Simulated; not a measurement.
Process, species as SMILES: [Au]([Cl])<-[C-]#[O+] → [O+]#[C-]->[Au][Cl] as triplet, charge 0 (to the triplet)

Wanted: adiabatic triplet-singlet gap, E(triplet) - E(singlet) (electronic), in eV. Terms: LANL2DZ with its own core potentials from Na on; six Cartesian d functions in 6-31G* and its kin unless marked 5d; UHF or UKS for open shells; no spin-orbit coupling; def2 sets with scalar-relativistic core potentials past Kr; no dispersion term unless named. First-principles rows: single points at B3LYP-D3(BJ) geometries. Levels can end on unlike triplets.

```
species                                   coefficient  E at B3LYP/6-31G* with LANL2DZ past Ar, Eh  E at wB97X-V/def2-TZVPD, Eh
----------------------------------------  -----------  ---------------------------------------------------  ------------------------------------
[O+]#[C-]->[Au][Cl]                                -1                                           -709.04287                            -709.25947
[O+]#[C-]->[Au][Cl] as triplet, charge 0           +1                                           -708.91634                            -709.11672
```

 1 Eh = 27.2114 eV.

Compute it at each level from the table.


- B3LYP/6-31G* with LANL2DZ past Ar: the sum of coefficient times E is 0.12653 Eh, or 3.443 eV. Result: 3.44 eV.
- wB97X-V/def2-TZVPD: the sum of coefficient times E is 0.14275 Eh, or 3.884 eV. Result: 3.88 eV.
